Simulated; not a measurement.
Reactions of C₄H₉NO, SMILES `CC(C)C(N)=O`.

Gas-phase electronic energies from the program, PBE0-D4/def2-TZVP geometries. CCSD(T)/CBS is the MP2 limit (def2-TZVPP, def2-QZVPP) plus CCSD(T) − MP2 in def2-TZVPP, frozen cores. This one scheme is used for every species. Functionals use def2-TZVPP. Triplets are unrestricted, without spin–orbit coupling. For Se outer-core shells are correlated without core-valence functions, which leaves a few kJ/mol of doubt a bond. Scalar relativity is left out up to krypton. One conformer a species, not always the lowest.

```tsv
reaction	B2PLYP (kJ/mol)	CCSD(T)/CBS(def2) (kJ/mol)
`CC(C)C(N)=O` + H₂Se → `C[SeH]` + `CCC(N)=O`	6	12
`CC(C)C(N)=O` + `O[SiH2]N[SiH3]` → `CN([SiH3])[SiH2]O` + `CCC(N)=O`	45	48
`CC(C)C(N)=O` → `[CH2]` (triplet) + `CCC(N)=O`	428	441
`CC(C)C(N)=O` + H₂ → `CCC(N)=O` + CH₄	-72	-62
```

Largest T1 diagnostic: 0.013, for `CCC(N)=O`.

Wall-clock times of runs on species here: MP2/def2-QZVPP single point (5 runs), 4.6 to 22 s each. They ran on 2 to 4 threads of various AMD EPYC and Arm Neoverse processors (where recorded), plus one NVIDIA H100 GPU for 2 of the runs. Some shared hosts and GPUs; development build.
